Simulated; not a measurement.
Reactions of `C[SiH](F)S`.

Computed with an electronic-structure code on PBE0-D4/def2-TZVP structures; ΔE is electronic, products minus reactants. CCSD(T)/CBS adds triple-zeta CCSD(T) − MP2 to the extrapolated MP2 energy (def2 sets, frozen cores). This one scheme is used for every species. Functionals use def2-TZVPP. B3LYP here is the variant with VWN-RPA as its local correlation; programs differ in this. Open shells (•) are unrestricted, without spin–orbit coupling. def2 core potentials past Kr. For I outer-core shells are correlated without core-valence functions, which leaves a few kJ/mol of doubt a bond. Each species was taken in one conformer, which may not be the lowest.

```csv
reaction,B3LYP-D4 (kcal/mol),r2SCAN-D4 (kcal/mol)
`C[SiH](F)S` + H₂S → `F[SiH](S)S` + CH₄,-14.2,-14.7
`C[SiH](F)S` + NH₃ → `C[SiH](N)S` + H–F,21.9,22.5
`C[SiH](F)S` → H–F + `C[Si]S`,73.4,78.2
`C[SiH](F)S` + H–F → `C[SiH](F)F` + H₂S,-22.3,-21.9
`C[SiH](F)S` → `[CH3]`• + `F[SiH]S`•,92.1,89.9
`C[SiH](F)S` + `N[SiH3]` → `C[SiH](F)N[SiH3]` + H₂S,-3.8,-2.4
`C[SiH](F)S` + HI → `F[SiH](S)I` + CH₄,-19.3,-19.6
`C[SiH](F)S` + CH₃SH → `CS[SiH](C)S` + H–F,18.6,18.6
`C[SiH](F)S` + ethanol → `CCO[SiH](C)F` + H₂S,-12.6,-11.1
`C[SiH](F)S` → `[SH]`• + `C[SiH]F`•,93.0,94.3
```

(1) Give the CCSD(T)/CBS values in the same order. (Best estimate.)

Largest T1 diagnostic: 0.015, for `F[SiH]S`•.

## Answers

(1) The program gave: -13.8, 20.8, 74.2, -21.2, 98.0, -3.7, -19.7, 17.3, -12.0, 98.7 kcal/mol.

Wall-clock times of runs on species here (2 to 15 atoms): PBE0-D4/def2-TZVPP single point (21 runs), 0.15 to 4.8 s each on 2 to 4 threads, plus one NVIDIA H100 GPU for one of the runs; PBE0-D4/def2-TZVP vibrational analysis (18 runs), 1.2 s to 4 min each on 2 to 4 threads. They ran on various AMD EPYC, Arm Neoverse and Intel Xeon processors (where recorded). Some hosts and some GPUs were shared, so the times are rough. The program was a development build.
